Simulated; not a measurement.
`C/C(F)=[CH]/[GeH3]` + `N[SiH](F)Cl` → `F[SiH](Cl)[NH][GeH3]` + `C=C(C)F`  (ligand exchange at a Ge–C bond)

Calculated with an electronic-structure code (gas phase, PBE0-D4/def2-TZVP geometries, no zero-point term in ΔE). CBS: MP2 limit from def2 TZ/QZ plus the TZ coupled-cluster correction, frozen cores. For Ge outer-core shells are correlated without core-valence functions, which leaves a few kJ/mol of doubt a bond. Scalar relativity is left out up to krypton. One conformer a species, not always the lowest.

`C/C(F)=[CH]/[GeH3]`:

Z-matrix (Å, degrees):
```
C
C 1 1.481
H 1 1.094 2 110.2
H 1 1.094 2 110.2 3 -118.4
H 1 1.089 2 110.7 3 120.8
F 2 1.351 1 111.3 3 59.3
C 2 1.323 1 129.6 3 -120.7
Ge 7 1.936 2 123.2 1 180.0
H 7 1.083 2 116.9 1 -0.0
H 8 1.537 7 110.9 2 60.6
H 8 1.537 7 110.9 2 -60.5
H 8 1.537 7 108.0 2 -180.0
```

`N[SiH](F)Cl`:

Z-matrix (Å, degrees):
```
Si
F 1 1.593
Cl 1 2.039 2 105.8
N 1 1.685 2 114.5 3 -118.7
H 1 1.471 2 106.2 3 118.7
H 4 1.006 1 122.2 2 81.4
H 4 1.006 1 121.7 2 -76.3
```

`F[SiH](Cl)[NH][GeH3]`:

Z-matrix (Å, degrees):
```
Si
Cl 1 2.043
N 1 1.686 2 109.5
F 1 1.593 2 105.5 3 122.4
H 1 1.472 2 111.0 3 -122.6
Ge 3 1.849 1 127.2 2 -154.6
H 3 1.010 1 117.2 2 33.1
H 6 1.533 3 105.9 1 9.2
H 6 1.537 3 110.0 1 -110.7
H 6 1.536 3 108.8 1 128.9
```

`C=C(C)F`:

```xyz
9

C     1.152    0.711    0.396
C    -0.120    0.381    0.267
C    -0.711   -0.763   -0.464
F    -1.064    1.142    0.854
H     1.445    1.583    0.966
H     1.917    0.107   -0.071
H    -1.288   -1.392    0.219
H    -1.396   -0.405   -1.238
H     0.067   -1.365   -0.930
```

```csv
species,CCSD(T)/CBS(def2) energy (Eh)
`C/C(F)=[CH]/[GeH3]`,-2294.24476
`N[SiH](F)Cl`,-905.31614
`F[SiH](Cl)[NH][GeH3]`,-2982.63266
`C=C(C)F`,-216.93493
```

Question: Work out ΔE.

Answer: ΔE = (-2982.63266) + (-216.93493) − (-2294.24476) − (-905.31614) = -0.00669 Eh = -17.6 kJ/mol.

Largest T1 diagnostic among the species: 0.012.

In def2-TZVPP, CCSD(T) changes the Hartree–Fock value by +8.4 kJ/mol (the triples alone add +1.1 kJ/mol) and MP2 changes it by +9.8 kJ/mol.

Wall times of runs on species here (7 to 12 atoms): PBE0-D4/def2-TZVPP single point (4 runs), 1.4 to 13 s each; PBE0-D4/def2-TZVP relaxation (4 runs), 11 s to 2.2 min each; PBE0-D4/def2-TZVP vibrational analysis (3 runs), 53 s to 3.8 min each; CCSD(T)/def2-TZVPP single point (4 runs), 37 s to 6.5 min each. They ran on 2 to 4 threads of Arm Neoverse V1 (where recorded). Some hosts were shared with other jobs. The program was a development build.
